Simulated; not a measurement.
Reactions of ClH5OSSi2 (`O[Si]([SiH3])(S)Cl`).

Computed with an electronic-structure code on PBE0-D4/def2-TZVP structures; ΔE is electronic, products minus reactants. CCSD(T)/CBS is the MP2 limit (def2-TZVPP, def2-QZVPP) plus CCSD(T) − MP2 in def2-TZVPP, frozen cores. This one scheme is used for every species. Functionals use def2-TZVPP. For Ge, Se outer-core shells are correlated without core-valence functions, which leaves a few kJ/mol of doubt a bond. Scalar relativity is left out up to krypton. Each species was taken in one conformer, which may not be the lowest. Close contacts that the SMILES don't draw, and that count in the energies: Cl···B 2.33 Å in `B[Si](O)([SiH3])Cl`.

```tsv
reaction	r2SCAN-D4 (eV)	MP2/CBS(def2) (eV)	ωB97M-V (eV)	PBE0-D4 (eV)	CCSD(T)/CBS(def2) (eV)
`O[Si]([SiH3])(S)Cl` + `C=CCS` → `C=CC[SiH3]` + `O[Si](S)(S)Cl`	-1.19	-1.28	-1.23	-1.12	-1.17
`O[Si]([SiH3])(S)Cl` + `[CH3][GeH2][Cl]` → `C[Si](O)([SiH3])Cl` + `[SH][GeH2][Cl]`	0.06	0.11	0.05	0.06	0.09
`O[Si]([SiH3])(S)Cl` + `F[SiH2]N[SiH3]` → `O[SiH](S)Cl` + `F[SiH2]N([SiH3])[SiH3]`	-0.49	-0.63	-0.58	-0.41	-0.57
`O[Si]([SiH3])(S)Cl` + `CO[SiH](Cl)OC` → `C[Si](O)(S)Cl` + `CO[SiH](Cl)O[SiH3]`	-2.24	-2.45	-2.33	-2.11	-2.32
`O[Si]([SiH3])(S)Cl` + H–F → `O[Si](F)([SiH3])Cl` + H₂S	-0.90	-0.78	-0.92	-0.78	-0.86
`O[Si]([SiH3])(S)Cl` + `B[SiH2]N` → `B[SiH2]N[SiH3]` + `O[SiH](S)Cl`	-0.50	-0.63	-0.59	-0.42	-0.57
`O[Si]([SiH3])(S)Cl` + `[CH3][Al]([F])[SH]` → `[CH3][Al]([F])[S][SiH3]` + `O[SiH](S)Cl`	-0.61	-0.73	-0.66	-0.56	-0.64
`O[Si]([SiH3])(S)Cl` + BH₃ → `B[Si](O)([SiH3])Cl` + H₂S	0.87	1.10	0.96	0.86	1.00
`O[Si]([SiH3])(S)Cl` + `NCF` → `FCN[SiH3]` + `O[SiH](S)Cl`	-0.35	-0.48	-0.45	-0.26	-0.42
`O[Si]([SiH3])(S)Cl` + `O=C([SiH3])[SeH]` → `O[Si]([SiH3])([SiH3])Cl` + `O=C(S)[SeH]`	0.75	0.89	0.85	0.71	0.84
```

Largest T1 diagnostic: 0.015, for `O=C([SiH3])[SeH]`.

Wall times of runs on species here (2 to 13 atoms): PBE0-D4/def2-TZVPP single point (27 runs), 0.15 to 20 s each on 2 to 4 threads, plus one NVIDIA H100 GPU for 2 of the runs; PBE0-D4/def2-TZVP vibrational analysis (21 runs), 1.2 s to 3.6 min each on 2 to 4 threads, plus one NVIDIA H100 GPU for 2 of the runs. They ran on various AMD EPYC, Arm Neoverse and Intel Xeon processors (where recorded). Some hosts and some GPUs were shared, so the times are rough. The program was a development build.
